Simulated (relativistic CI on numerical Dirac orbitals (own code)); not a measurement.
**Cf LXXXI: sensitivity of the levels to the model**

Base calculation: Dirac-Coulomb-Breit CI, KLI orbitals optimised for each configuration, model QED (radiative potential, 1s self-energy scaled to tabulated hydrogen-like ionisation energies), unscaled Slater integrals.

CI space (outside the closed core [Ne]): 3s²3p⁶, 3s²3p⁵3d, 3s3p⁶3d, 3s²3p⁵4s, 3s²3p⁵4p, 3s²3p⁵4d, 3s²3p⁵4f, 3s3p⁶4s, 3s3p⁶4p, 3p⁶3d4p, 3s3p⁶4d, 3s3p⁶4f, 3s²3p⁵5s, 3s²3p⁵5p, 3s²3p⁵5d, 3s²3p⁵5f, 3s²3p⁵5g, 3s3p⁶5s, 3s²3p⁵6s, 3s3p⁶5p, 3s²3p⁵6p, 3s²3p⁵6d, 3p⁶3d², 3p⁵3d³, 3p⁵3d²4s, 3p⁵3d²4p, 3p⁵3d²4d, 3p⁵3d²4f, 3p⁶3d4s, 3p⁵3d4s², 3p⁵3d4s4p, 3p⁵3d4s4d, 3p⁵3d4s4f. Double excitations out of closed p, d and f shells are left out; levels of such configurations are missing from the list, as are those of other unlisted configurations, and high levels can miss mixing partners. These lack a partner that the ground configuration has and come out too high: 3s²3p⁵5s, 3s²3p⁵5p, 3s²3p⁵5d, 3s²3p⁵5f, 3s²3p⁵5g.

Variants: (1) P86 correlation estimate; (2) only the first 3 configurations; (3) one mean potential for all configurations. Shifts of the energy above 3s²3p⁶ ¹S0, in eV, for the lowest level and the first level of each name with at least 55 % of one term (blank where a level changes its place among those of its configuration and J or its character, or is not in the variant):

```
        Level     Base   Δ(1)   Δ(2)   Δ(3)
   3s²3p⁶ ¹S0     0.00   0.00   0.00   0.00
3s²3p⁵3d ³P°0   344.17  +0.55  -0.73  -0.57
3s²3p⁵3d ³P°1   362.26  +0.55  -0.73  -0.57
3s²3p⁵3d ³F°4   641.29  +0.55  -0.62  -0.57
3s²3p⁵3d ³D°3   665.69  +0.55  -0.75  -0.57
3s²3p⁵3d ¹P°1   707.97  +0.55  -0.75  -0.57
3s²3p⁵3d ³F°2  1761.40  +0.55  -0.65  -0.57
  3s3p⁶3d ³D1  2111.97  +0.72  -0.26  -0.33
  3s3p⁶3d ³D2  2122.86  +0.72  -0.27  -0.33
  3s3p⁶3d ³D3  2398.94  +0.72  -0.30  -0.35
  3s3p⁶3d ¹D2  2420.09  +0.72  -0.25  -0.35
   3p⁶3d² ³F2  4247.58  +1.32         -0.64
   3p⁶3d² ³P0  4285.15  +1.32         -0.58
3s²3p⁵4s ³P°2  4465.12  +1.87         -1.91
```

At this charge energies of transitions that change n are usually good to better than 1 %, and those within a shell (Δn = 0) to a few per cent.

Ionisation energy from the two ground configurations alone: base 11293.8 eV; P86 correlation estimate 11296.2 eV. The NIST ASD value (theoretical) is 11300 eV.

LS names give the leading component of a level, which can be under half, so a name can repeat, a term be missing and a line seem to break the LS rules.

Cost: 4 timed runs behind this took 0.11 to 4.8 s of wall time each, on one thread of Intel Xeon Platinum 8488C (Sapphire Rapids). The hosts were shared, so the times are rough.
